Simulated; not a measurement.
K3+, configuration [Ne] 3s2 3p4. Calculated with a radial shooting solver on a logarithmic mesh with Libxc functionals: Dirac Kohn-Sham, AM05, spin-unpolarised, spherical densities, finite nucleus; open shells fill j = l - 1/2 first; Fermi nuclear charge, rms radius 3.4349 fm.

Unscreened Slater integrals over Kohn-Sham orbitals (eV). Large and small components are both included.

\begin{tabular}{lr}
integral & value \\ \hline
F0(3p3/2,3p3/2) & 18.949 \\
F2(3p3/2,3p3/2) & 9.6130 \\
F0(3p3/2,3p1/2) & 18.993 \\
G2(3p3/2,3p1/2) & 9.6317 \\
F0(3p3/2,3s1/2) & 19.619 \\
G1(3p3/2,3s1/2) & 13.106 \\
F0(3p3/2,2p3/2) & 25.662 \\
F2(3p3/2,2p3/2) & 4.8794 \\
G0(3p3/2,2p3/2) & 1.9585 \\
G2(3p3/2,2p3/2) & 2.0006 \\
F0(3p1/2,3p1/2) & 19.038 \\
F0(3p1/2,3s1/2) & 19.668 \\
G1(3p1/2,3s1/2) & 13.142 \\
F0(3p1/2,2p3/2) & 25.772 \\
G2(3p1/2,2p3/2) & 2.0017 \\
F0(3s1/2,3s1/2) & 20.372 \\
F0(3s1/2,2p3/2) & 27.007 \\
G1(3s1/2,2p3/2) & 2.1852 \\
F0(2p3/2,2p3/2) & 70.994 \\
F2(2p3/2,2p3/2) & 33.118 \\
\end{tabular}

Time and hardware: the calculation behind this took 0.08 s of wall time on one thread (processor not recorded).
